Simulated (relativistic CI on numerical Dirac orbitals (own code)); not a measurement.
**Slater and spin-orbit integrals, Pa LXXXVIII**

Computed by Dirac-Coulomb-Breit CI, KLI orbitals optimised for each configuration, model QED (radiative potential, 1s self-energy scaled to tabulated hydrogen-like ionisation energies), unscaled Slater integrals (own radial code, finite nucleus).

Slater integrals F^k, G^k are unscaled and averaged over j, outside the closed core 1s2; ζ comes from projecting the Hamiltonian with its Breit term on Σ l·s of the shell.

- 2s 2p: G^1(2s,2p) = 1.9973e+06, ζ(2p) = 2.1096e+07 cm⁻¹; <r>(2s) = 0.0554, <r^2>(2s) = 0.003692, <r>(2p) = 0.05074, <r^2>(2p) = 0.003172 (bohr units).
- 2p2: F^2(2p,2p) = 1.8147e+06, ζ(2p) = 2.1072e+07 cm⁻¹; <r>(2p) = 0.05077, <r^2>(2p) = 0.003176 (bohr units).
- 2p 3s: ζ(2p) = 2.1267e+07, G^1(2p,3s) = 208450 cm⁻¹; <r>(2p) = 0.05064, <r^2>(2p) = 0.00316, <r>(3s) = 0.1317, <r^2>(3s) = 0.01997 (bohr units).

Averages of the first 10 configurations, taken without configuration mixing, which lowers the lowest level and can move excited configurations by several eV; other configurations of the list can lie among them:

```
Configuration  Parity  States  Average energy above the lowest level (eV)
          2s2    even       1                                        12.2
        2s 2p     odd      12                                      2904.7
          2p2    even      15                                      5880.8
        2p 3s     odd      12                                     21001.0
        2p 3p    even      36                                     21868.0
        2s 3s    even       4                                     18066.5
        2s 3p     odd      12                                     18943.0
        2s 3d    even      20                                     19547.8
        2s 4s    even       4                                     24167.6
        2s 4p     odd      12                                     24530.2
```

Time and hardware: the run behind this needed 0.88 s of wall time on one thread (processor not recorded).
